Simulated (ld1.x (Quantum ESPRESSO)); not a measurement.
## Logarithmic derivatives: Ba (Z = 56), ultrasoft

- Element: barium
- Generator: ld1.x (Quantum ESPRESSO) 7.5
- Type: ultrasoft
- Functional: LDA (PZ)
- Relativity: non-relativistic
- Frozen core: [Kr] 4d10
- Valence charge: 10
- Reference configuration: 5s2 5p6 5d0 6s0 6p0 (charge +2)
- Partial waves: 5s (bound): rcut 2.20, rcutus 2.90 bohr; 6s (bound, empty): rcut 2.20, rcutus 2.90 bohr; 5p (bound): rcut 3.15, rcutus 3.35 bohr; 6p (bound, empty): rcut 3.15, rcutus 3.35 bohr; 5d (bound, empty): rcut 3.05, rcutus 3.40 bohr; 5d channel at -0.3 Ry: rcut 3.05, rcutus 3.40 bohr
- Local potential: all-electron potential smoothed inside 1.56 bohr (lloc = -2)
- Core correction: a·sin(br)/r model core, default radius (core density twice the valence density)
- Augmentation charge: built from norm-conserving waves at rcut, not smoothed further

The phase is arctan(r·u′/u) with u = r·R(r), unwrapped; energies in Ry, scanned from -5 to 5 Ry. A pole is an energy at which the radial function vanishes at the test radius. The pseudo phase is shifted by a multiple of π to meet the all-electron one at the reference energy, and phase errors are pseudo minus all-electron; the curves can meet again beyond the range given. Levels narrower than the energy grid can be missing from the lists of poles.

**Question.** For each channel, where are the poles, and over which energies does the pseudopotential scatter like the atom?

**Answer.**

```csv
channel,radius (bohr),reference energy (Ry),"poles, all-electron","poles, pseudo",unbroken range about the reference energy with phases within 0.05 rad,phase error 1 Ry above the reference energy (rad)
s,3.69,-0.87,"-3.17, 0.65","-3.17, 2.09",not even at the reference energy,+0.283
p,3.69,-0.65,"-2.20, 1.38","-2.76, -2.19, 0.76",not even at the reference energy,+0.922
d,3.69,-0.99,"-0.64, 2.86","-0.83, -0.39",-1.1 to -0.9,-3.008
```

A Bessel basis up to 400 Ry misses an occupied level by 0.44 Ry, so cutoffs and ghosts were not judged. Its overlap operator is not positive definite in a basis up to 400 Ry (lowest eigenvalue p -0.34, d -1.01), so the file is unfit for use: the generalised eigenproblem breaks down once the basis is large enough, and its test numbers describe a broken file.

Phases in the s channel:

```csv
E (Ry),all-electron,pseudo
-5.00,1.425,1.426
-4.48,1.412,1.412
-3.96,1.391,1.392
-3.44,1.335,1.337
-2.92,-1.743,-1.740
-2.40,-1.809,-1.807
-1.88,-1.894,-1.862
-1.36,-2.111,-1.988
-0.84,-3.291,-2.361
-0.32,-4.416,-3.693
0.20,-4.630,-4.375
0.72,-4.722,-4.558
1.24,-4.788,-4.639
1.76,-4.862,-4.689
2.28,-4.992,-4.724
2.80,-5.482,-4.755
3.32,-7.242,-4.784
3.84,-7.629,-4.818
4.36,-7.738,-4.864
4.88,-7.792,-4.941
```

Run time: the run behind this took 0.83 s of wall time on one thread (processor not recorded).
